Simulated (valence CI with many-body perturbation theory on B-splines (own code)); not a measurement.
**Hs¹⁰²⁺: E2, E3, M1, M2 decay**

Level of theory: relativistic CI+MBPT: four valence electrons over a frozen Dirac-Fock core [He], radial functions for each j: 11 s, 11 p, 10 d, 8 f, 5 g, 2 h, with the one-electron correlation potential Σ1, the two-electron term Σ2, the three-electron term Σ3, Breit, model QED; selected CI, second order for the rest, scaled by the run's own slope (own B-spline code, finite nucleus).

No measured spectrum was set against this ion. As an estimate, large intervals hold to a few tenths of a per cent, small ones and those within an open d or f shell to about a per cent. Among the levels kept, up to 1400 cm⁻¹ of a level comes from second order outside the variational space, and about a tenth of that is noise between levels of different J, which matters for small intervals.

Lines 51 to 100 of 119 in falling wavelength, among levels below 41026 eV, chosen from the decays that carry over 1 % of a level's rate. Wavelengths and rates use the calculated energies. Electric multipoles are in the length gauge, E1 and E2 with the static RPA response of the core. S is in atomic units (e²a₀⁴ for E2 and M2, e²a₀⁶ for E3), for M1 in squared Bohr magnetons. Weak lines are less certain than strong ones. Lines between different terms over intervals too small for the method are left out, as are lines whose strength nearly cancels. The highest levels of a list are the least certain.

Levels are named by their leading jj configuration (3d3/2^4 stands for four electrons in 3d with j = 3/2), which in mixed levels can hold well under half, so a name can repeat and another be missing. Letters in brackets count levels of one name in rising energy.

```
λ vac (nm)                           Upper                       Lower  Type   A (s⁻¹)  S (a.u.)
   0.05859  (2s 2p1/2 2p3/2 3p3/2) J=0 [a]  (2s 2p1/2 2p3/2^2) J=2 [a]    E2  1.95e+13  1.20e-06
   0.05835          (2s^2 2p3/2 3p3/2) J=0          (2s^2 2p3/2^2) J=2    E2  3.00e+13  1.81e-06
   0.05695      (2s 2p1/2 2p3/2 3d5/2) J=5      (2s 2p1/2 2p3/2^2) J=3    M2  1.81e+12  1.06e-06
   0.05695      (2s 2p1/2 2p3/2 3d5/2) J=5      (2s 2p1/2 2p3/2^2) J=3    E3  1.09e+11  7.39e-08
   0.05694  (2s 2p1/2 2p3/2 3d5/2) J=4 [a]  (2s 2p1/2 2p3/2^2) J=2 [a]    M2  1.63e+12  7.82e-07
   0.05676          (2s^2 2p3/2 3d5/2) J=4          (2s^2 2p3/2^2) J=2    M2  1.81e+12  8.56e-07
   0.04336          (2s 2p1/2^2 4p3/2) J=2      (2s 2p1/2^2 2p3/2) J=2    E2  4.14e+12  2.83e-07
   0.04332          (2s^2 2p1/2 4p3/2) J=1      (2s^2 2p1/2 2p3/2) J=2    E2  2.99e+12  1.22e-07
   0.04332          (2s^2 2p1/2 4p3/2) J=2      (2s^2 2p1/2 2p3/2) J=2    E2  4.13e+12  2.81e-07
   0.04331          (2s^2 2p1/2 4p3/2) J=1      (2s^2 2p1/2 2p3/2) J=1    E2  2.91e+12  1.19e-07
   0.04296          (2s 2p1/2^2 4f7/2) J=3      (2s 2p1/2^2 2p3/2) J=1    E2  5.46e+13  4.99e-06
   0.04274          (2s 2p1/2^2 4f7/2) J=4      (2s 2p1/2^2 2p3/2) J=2    E2  6.66e+13  7.63e-06
   0.04270          (2s^2 2p1/2 4f7/2) J=4      (2s^2 2p1/2 2p3/2) J=2    E2  6.57e+13  7.49e-06
   0.04268          (2s^2 2p1/2 4f7/2) J=3      (2s^2 2p1/2 2p3/2) J=1    E2  5.70e+13  5.04e-06
   0.04102  (2s 2p1/2 2p3/2 3p3/2) J=3 [a]      (2s 2p1/2^2 2p3/2) J=2    E2  3.90e+12  2.83e-07
   0.04102  (2s 2p1/2 2p3/2 3p3/2) J=3 [a]      (2s 2p1/2^2 2p3/2) J=2    M1  2.25e+12  4.04e-02
   0.04098      (2s 2p1/2 2p3/2 3p3/2) J=4      (2s 2p1/2^2 2p3/2) J=2    E2  1.43e+13  1.33e-06
   0.04097  (2s 2p1/2 2p3/2 3p3/2) J=2 [a]      (2s 2p1/2^2 2p3/2) J=2    E2  1.31e+13  6.72e-07
   0.04095          (2s^2 2p1/2 3p3/2) J=2          (2s^2 2p1/2^2) J=0    E2  1.50e+13  7.70e-07
   0.04094          (2s^2 2p1/2 3p3/2) J=1          (2s^2 2p1/2^2) J=0    M1  3.04e+12  2.32e-02
   0.04091  (2s 2p1/2 2p3/2 3p3/2) J=3 [b]      (2s 2p1/2^2 2p3/2) J=2    E2  9.44e+12  6.76e-07
   0.04077          (2s^2 2p3/2 3p3/2) J=3      (2s^2 2p1/2 2p3/2) J=2    E2  7.51e+12  5.29e-07
   0.04077          (2s^2 2p3/2 3p3/2) J=3      (2s^2 2p1/2 2p3/2) J=2    M1  2.34e+12  4.11e-02
   0.04077          (2s^2 2p3/2 3p3/2) J=1      (2s^2 2p1/2 2p3/2) J=2    E2  1.66e+13  5.01e-07
   0.04076          (2s^2 2p3/2 3p3/2) J=3      (2s^2 2p1/2 2p3/2) J=1    E2  1.11e+13  7.83e-07
   0.04076          (2s^2 2p3/2 3p3/2) J=1      (2s^2 2p1/2 2p3/2) J=1    M1  1.95e+12  1.47e-02
   0.04076          (2s^2 2p3/2 3p3/2) J=1      (2s^2 2p1/2 2p3/2) J=1    E2  1.89e+12  5.68e-08
   0.04070          (2s^2 2p3/2 3p3/2) J=2      (2s^2 2p1/2 2p3/2) J=2    E2  1.32e+13  6.60e-07
   0.04069          (2s^2 2p3/2 3p3/2) J=2      (2s^2 2p1/2 2p3/2) J=1    E2  5.73e+12  2.85e-07
   0.04064          (2s^2 2p3/2 3p3/2) J=0      (2s^2 2p1/2 2p3/2) J=2    E2  1.87e+13  1.85e-07
   0.04062          (2s^2 2p3/2 3p3/2) J=0      (2s^2 2p1/2 2p3/2) J=1    M1  2.30e+12  5.71e-03
   0.04056          (2s^2 2p3/2 3d5/2) J=4      (2s 2p1/2^2 2p3/2) J=2    E2  1.98e+12  1.74e-07
   0.04012       (2p1/2^2 2p3/2 3d3/2) J=2      (2s 2p1/2^2 2p3/2) J=1    E2  4.96e+13  2.30e-06
   0.04011  (2s 2p1/2 2p3/2 3d3/2) J=2 [a]      (2s^2 2p1/2 2p3/2) J=1    E2  4.92e+13  2.28e-06
   0.04011          (2s 2p1/2^2 3d3/2) J=2          (2s^2 2p1/2^2) J=0    E2  1.18e+14  5.49e-06
   0.04010       (2p1/2^2 2p3/2 3d3/2) J=3      (2s 2p1/2^2 2p3/2) J=1    E2  8.79e+13  5.70e-06
   0.04010  (2s 2p1/2 2p3/2 3d3/2) J=3 [a]      (2s^2 2p1/2 2p3/2) J=1    E2  8.18e+13  5.30e-06
   0.04010  (2s 2p1/2 2p3/2 3d3/2) J=0 [a]      (2s^2 2p1/2 2p3/2) J=2    E2  9.30e+12  8.61e-08
   0.04008      (2s 2p1/2 2p3/2 3d3/2) J=4      (2s^2 2p1/2 2p3/2) J=2    E2  1.16e+14  9.63e-06
   0.04006      (2s 2p1/2 2p3/2 3d5/2) J=5      (2s 2p1/2^2 2p3/2) J=2    E3  5.19e+11  3.01e-08
   0.03992       (2p1/2^2 2p3/2 3d3/2) J=2      (2s 2p1/2^2 2p3/2) J=2    E2  1.08e+14  4.87e-06
   0.03990       (2p1/2^2 2p3/2 3d3/2) J=3      (2s 2p1/2^2 2p3/2) J=2    E2  6.81e+13  4.31e-06
   0.03989  (2s 2p1/2 2p3/2 3d3/2) J=2 [c]      (2s^2 2p1/2 2p3/2) J=2    E2  4.41e+13  1.99e-06
   0.03989  (2s 2p1/2 2p3/2 3d3/2) J=3 [c]      (2s^2 2p1/2 2p3/2) J=2    E2  4.50e+13  2.84e-06
   0.03989       (2p1/2^2 2p3/2 3d3/2) J=1      (2s 2p1/2^2 2p3/2) J=2    E2  1.43e+14  3.86e-06
   0.03988  (2s 2p1/2 2p3/2 3d3/2) J=2 [c]      (2s^2 2p1/2 2p3/2) J=1    E2  4.78e+13  2.16e-06
   0.03988  (2s 2p1/2 2p3/2 3d3/2) J=3 [c]      (2s^2 2p1/2 2p3/2) J=1    E2  1.58e+13  9.98e-07
   0.03987       (2p1/2^2 2p3/2 3d3/2) J=0      (2s 2p1/2^2 2p3/2) J=2    E2  1.57e+14  1.42e-06
   0.03986  (2s 2p1/2 2p3/2 3d3/2) J=1 [c]      (2s^2 2p1/2 2p3/2) J=1    E2  9.61e+13  2.59e-06
   0.03986          (2s^2 2p3/2 3d5/2) J=4      (2s^2 2p1/2 2p3/2) J=2    M2  1.28e+12  1.04e-07
```

Run time: a run of the calculation behind this needed 1.7 min (wall time) on one thread of Arm Neoverse V2. The host was shared with other jobs.
